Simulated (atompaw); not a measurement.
**Pseudopotential generation for europium (Eu): PAW (atompaw), PBE, scalar-relativistic.**

atompaw 4.2.0.5 was run on this input:

```
Eu 63
GGA-PBE scalarrelativistic loggrid 2001 logderivrange -5 5 251
6 6 5 4 0 0
6 0 1
6 1 0
5 2 1
4 3 7
0 0 0
c
c
c
c
v
v
c
c
c
v
v
c
c
v
c
2
2.85 2.35 2.65 1.80
n
n
y
0.3
n
bloechl sinc
3 0.5 vpsmatchnc
PWSCFOUT
UPFDX 0.0125d0 UPFXMIN -7.d0 UPFZMESH 63.d0
END
```

Command:

```bash
atompaw < Eu.input > Eu.log
```

The program printed (summary file):

```
[... start of the log left out ...]

 Radial integration grid is logarithmic
 r0 =   1.0731559E-04 h =   6.7608823E-03   n =      2001 rmax =   8.0000000E+01

 Scalar relativistic calculation

 SCatom converged in   6 iterations
   nz     =  63.00
   delta  =       2.372519510955E-15

 Valence Electron Orbital energies:
  n  l      occupancy      energy
   5  0      2.0000000E+00 -3.2070067E+00
   6  0      1.0000000E+00 -2.4273432E-01
   5  1      6.0000000E+00 -1.6769189E+00
   6  1      0.0000000E+00 -7.9165001E-02
   5  2      1.0000000E+00 -7.8390714E-02

 Total energy
   Total                    :   -21687.96782190944941
   Valence                  :     -532.76351735009553

 PAW parameters:
       lmax =            2
         rc =    2.8544392413425421
        irc =         1508
   rc_shape =    2.3621279143784335
    rc_vloc =    2.6678261328651929
    rc_core =    1.8023898369821332

iter nodes cp cpmin cpmax 999 0 -6.1326058E+01 -1.0000000E+02 -6.0822184E+01
iter nodes del 999 0 1258.7861692210222
bsolv iter cp 1000 -61.806434654422411
iter nodes cp cpmin cpmax 1000 0 -6.1806435E+01 -1.0000000E+02 -6.0822184E+01
iter nodes del 1000 0 1264.6250519870632
terminating projector 1000
```

The run stopped because the iteration for the Blöchl projector did not settle.

The run took about 12 s on one core of a shared server CPU.
